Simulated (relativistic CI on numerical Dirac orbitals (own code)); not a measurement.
# Rf³⁵⁺: q coefficients and field-shift factors

Computed by Dirac-Coulomb-Breit CI, separate exchange-only KLI orbitals for each configuration, derivatives by finite differences, unscaled Slater integrals, QED left out (own radial code, finite nucleus).

Configurations in the expansion (outside the closed core [Kr] 4d10 4f14): 5s²5p⁶5d, 5s²5p⁶5f, 5s²5p⁵5d², 5s²5p⁶6s, 5s²5p⁵5d5f, 5s5p⁶5d², 5s²5p⁶6p. Double excitations out of closed p, d and f shells are left out; levels of such configurations are missing from the list, as are those of other unlisted configurations, and high levels can miss mixing partners.

With x = (α/α₀)² − 1 an excitation energy changes as ω = ω₀ + qx; K = 2q/ω₀ is the relative enhancement. Terms are leading LS components, so labels can repeat. The field-shift factor is F = δν/δ⟨r²⟩ for the transition from the lowest level.

Lowest level 5s²5p⁶5d ²D3/2.

| Level | ω₀ (cm⁻¹) | q (cm⁻¹) | K | F (GHz/fm²) |
| --- | --- | --- | --- | --- |
| 5s²5p⁶5d ²D5/2 | 210155 | 214200 | 2.04 | 45.4 |
| 5s²5p⁵5d² ⁴D°3/2 | 1106902 | 67780 | 0.122 | 116 |
| 5s²5p⁵5d² ⁴D°1/2 | 1113585 | 79880 | 0.143 | 118 |
| 5s²5p⁵5d² ⁴F°5/2 | 1130756 | 71540 | 0.127 | 118 |
| 5s²5p⁵5d² ²G°7/2 | 1141060 | 66580 | 0.117 | 117 |
| 5s²5p⁵5d² ²P°3/2 | 1188931 | 75540 | 0.127 | 120 |
| 5s²5p⁵5d² ⁴D°5/2 | 1299081 | 279200 | 0.43 | 161 |
| 5s²5p⁵5d² ⁴G°9/2 | 1321050 | 279900 | 0.424 | 162 |
| 5s²5p⁵5d² ⁴F°7/2 | 1324092 | 283600 | 0.428 | 163 |
| 5s²5p⁵5d² ⁴D°3/2 | 1335942 | 285300 | 0.427 | 161 |
| 5s²5p⁵5d² ⁴P°5/2 | 1338884 | 283800 | 0.424 | 163 |
| 5s²5p⁵5d² ²H°11/2 | 1348891 | 281700 | 0.418 | 164 |
| 5s²5p⁵5d² ²G°7/2 | 1352056 | 280000 | 0.414 | 163 |

At this charge energies of transitions that change n are usually good to better than 1 %, and those within a shell (Δn = 0) to a few per cent.
